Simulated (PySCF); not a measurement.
Isomers of C8H7BrO, mass 197.968 u with the commonest isotopes. Level of theory: PBE0-D3(BJ)/def2-SVP geometry optimisation, gas phase in PySCF. One conformer each, none proved a minimum here; rigid rotors.

Question: Order these by dipole moment, largest first.
A. `[CH3:1][c:2]1[cH:3][cH:4][cH:5][c:6]([C:7](=[O:8])[Br:9])[cH:10]1` with C5–C6–C7–O8 0°
B. `[CH3:1][C:2](=[O:3])[c:4]1[cH:5][cH:6][c:7]([Br:8])[cH:9][cH:10]1` with C1–C2–C4–C5 180°
C. `[CH3:1][c:2]1[cH:3][cH:4][cH:5][cH:6][c:7]1[C:8](=[O:9])[Br:10]` with C6–C7–C8–O9 -176°

Answer: A (4.16 D), C (3.70 D), B (2.31 D).

Question: Order these by rotational constant B, smallest first.
A. `[CH3:1][C:2](=[O:3])[c:4]1[cH:5][cH:6][c:7]([Br:8])[cH:9][cH:10]1` with C1–C2–C4–C5 180°
B. `[CH3:1][c:2]1[cH:3][cH:4][cH:5][c:6]([C:7](=[O:8])[Br:9])[cH:10]1` with C5–C6–C7–O8 0°
C. `[CH3:1][c:2]1[cH:3][cH:4][cH:5][cH:6][c:7]1[C:8](=[O:9])[Br:10]` with C6–C7–C8–O9 -176°

Answer: A (372.1 MHz), B (561.4 MHz), C (604.6 MHz).

Question: Order these by rotational constant C, largest first.
A. `[CH3:1][c:2]1[cH:3][cH:4][cH:5][cH:6][c:7]1[C:8](=[O:9])[Br:10]` with C6–C7–C8–O9 -176°
B. `[CH3:1][c:2]1[cH:3][cH:4][cH:5][c:6]([C:7](=[O:8])[Br:9])[cH:10]1` with C5–C6–C7–O8 0°
C. `[CH3:1][C:2](=[O:3])[c:4]1[cH:5][cH:6][c:7]([Br:8])[cH:9][cH:10]1` with C1–C2–C4–C5 180°

Answer: A (453.7 MHz), B (425.1 MHz), C (338.7 MHz).

```json
{"SMILES": "Cc1ccccc1C(=O)Br", "point group": "near Cs", "Ia (u·Å²)": "281.84", "Ib (u·Å²)": "835.83", "Ic (u·Å²)": "1114.03", "κ": "-0.77", "μa (D)": "3.44", "μb (D)": "1.35", "μc (D)": "0.04"}
{"SMILES": "Cc1cccc(C(=O)Br)c1", "point group": "–", "Ia (u·Å²)": "291.65", "Ib (u·Å²)": "900.28", "Ic (u·Å²)": "1188.76", "κ": "-0.79", "μa (D)": "3.91", "μb (D)": "1.41", "μc (D)": "0.05"}
{"SMILES": "CC(=O)c1ccc(Br)cc1", "point group": "Cs", "Ia (u·Å²)": "137.13", "Ib (u·Å²)": "1358.15", "Ic (u·Å²)": "1492.10", "κ": "-0.98", "μa (D)": "0.34", "μb (D)": "2.29", "μc (D)": "0.01"}
```

Cost: 3 timed runs behind this (PBE0-D3(BJ)/def2-SVP geometry optimisation; inputs of 17 atoms) took 2 to 7.3 min of wall time each, on one thread of various Arm Neoverse processors. The hosts were shared, so the times are rough.
